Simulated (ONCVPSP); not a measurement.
# An odd input for ONCVPSP 4.0.1 (Th)

Command:

```bash
oncvpsp.x < Th.dat > Th.out
```

Input:

```
# ATOM AND REFERENCE CONFIGURATION
# atsym  z   nc   nv     iexc    psfile
  Th 90.00   13    4        4      upf
#
#   n    l    f
    1    0    2.00
    2    0    2.00
    2    1    6.00
    3    0    2.00
    3    1    6.00
    3    2   10.00
    4    0    2.00
    4    1    6.00
    4    2   10.00
    4    3   14.00
    5    0    2.00
    5    1    6.00
    5    2   10.00
    6    0    2.00
    6    1    6.00
    6    2    2.00
    7    0    2.00
#
# PSEUDOPOTENTIAL AND OPTIMIZATION
# lmax
    2
#
#   l,   rc,      ep,       ncon, nbas, qcut
    0    2.75    0.00    4    8    4.30
    1    2.55    0.00    4    8    5.70
    2    3.35    0.00    5   10    3.90
    3    3.55    0.25    4    7    3.60
#
# LOCAL POTENTIAL
# lloc, lpopt,  rc(5),   dvloc0
    4    5    1.70    0.00
#
# VANDERBILT-KLEINMAN-BYLANDER PROJECTORs
# l, nproj, debl
    0    2    2.20
    1    2    2.80
    2    3    1.00
    3    2    3.40
#
# MODEL CORE CHARGE
# icmod, fcfact, rcfact
    0    0.00    0.00
#
# LOG DERIVATIVE ANALYSIS
# epsh1, epsh2, depsh
   -3.00    5.00    0.02
#
# OUTPUT GRID
# rlmax, drl
    6.00    0.01
#
# TEST CONFIGURATIONS
# ncnf
    4
# nvcnf
#   n    l    f
    4
    6    0    2.00
    6    1    6.00
    6    2    2.00
    7    0    1.00
#
    4
    6    0    2.00
    6    1    6.00
    6    2    2.00
    7    0    0.00
#
    4
    6    0    2.00
    6    1    6.00
    6    2    1.00
    7    0    0.00
#
    5
    6    0    2.00
    6    1    6.00
    6    2    2.00
    7    0    0.00
    5    3    1.00
#
```

Output:

```
ONCVPSP  (Optimized Norm-Conservinng Vanderbilt PSeudopotential)
scalar-relativistic version 4.0.1

Read ERROR, input data file line  32
Program will stop
```

This input was made by a single change from one that runs to its end. What was changed?

The change: lmax lowered by one with the lists unchanged. The program refuses the input: "Read ERROR, input data file line 32".
